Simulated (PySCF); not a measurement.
# NMR problem set

[PySCF 2.14: geometry from GFN2-xTB; NMR shieldings at PBE0/pcSseg-1/GIAO; non-relativistic; one conformer; one averaged value for each set of equivalent atoms; in vacuum]

δ = σ(ref) − σ, references computed at the same level: 1H (σref 31.72) and 13C (σref 186.93) vs TMS. Splittings of carbon signals by F and P are missing where no couplings were computed. Where no couplings were computed, multiplicities follow the n + 1 count of equivalent neighbours, and m marks all less simple cases (inequivalent or close neighbours, rings, F or P nearby). Shifts are as computed. Against solution values, carbons near 30 ppm lie about +3 ppm off and those near 130 ppm about +5 ppm. Of 1211 compounds with measured shifts, 218 miss one by over three times the rms of a fit or turn the order of signals round; such compounds aren't used in these exercises. OH and NH positions are gas-phase values without hydrogen bonding to other molecules.

Q: C4H10OSi2. 1H NMR (400 MHz, computed): δ 6.10 (m, 1H), 5.82 (m, 1H), 5.02 (m, 1H), 4.98 (m, 1H), 4.89 (m, 1H), 4.42 (m, 1H), 2.53 (m, 1H), 2.10 (m, 1H), 1.68 (m, 1H), 1.15 (br s, 1H). 13C{1H} NMR (computed): δ 153.9 (CH), 113.1 (CH2), 33.0 (CH2), 28.7 (CH). Give a structure.

A: `C=C[C@@H]1C[Si@@H](O)[SiH2]1`. The formula gives 2 degrees of unsaturation (1 ring in the answer). 4 carbon signals for 4 carbons: no two carbons are equivalent. Carbon types of the structure: 2 × CH, 2 × CH2, leaving 4 H on heteroatoms. δC 153.9: alkene CH; an sp2 carbon of a C=C bond. δC 113.1: terminal =CH2 carbon; an sp2 carbon of a C=C bond. δH 6.10: hydrogen on an alkene CH; a vinylic proton, deshielded by the sp2 carbon and the C=C anisotropy. δH 4.98, 4.89: hydrogen on a terminal =CH2 carbon; attached to an sp2 carbon and in the plane of the double bond.

The data come from this structure; uniqueness wasn't tested.

Q: C9H13P. 1H NMR (400 MHz, computed): δ 9.13 (m, 1H), 9.10 (m, 1H), 8.22 (m, 1H), 7.93 (m, 1H), 1.40 (s, 9H). 13C{1H} NMR (computed): δ 163.6 (CH), 160.5 (C), 157.8 (CH), 138.8 (CH), 133.9 (CH), 39.0 (C), 33.3 (CH3). Give a structure.

A: `C1=CC=C(C(C)(C)C)C=P1`. 7 carbon signals for 9 carbons: some carbons are equivalent by symmetry or fast rotation. Carbon types of the structure: 2 × C, 4 × CH, 3 × CH3, which accounts for all hydrogens. δC 163.6, 157.8, 138.8, 133.9: aromatic CH. δC 160.5: substituted aromatic carbon. δC 39.0: quaternary sp3 carbon on an aromatic ring; aliphatic region, no heteroatom directly attached. δH 9.13, 9.10, 8.22, 7.93: hydrogen on an aromatic CH; aromatic region.

The data come from this structure; uniqueness wasn't tested.

Of two timed runs behind this (PBE0/pcSseg-1 NMR shielding; inputs of 17 to 23 atoms), the shorter took 1.8 min of wall time and the longer 3.9 min, on one thread of Intel Xeon at 2.5 GHz (where recorded). Some hosts were shared with other jobs.
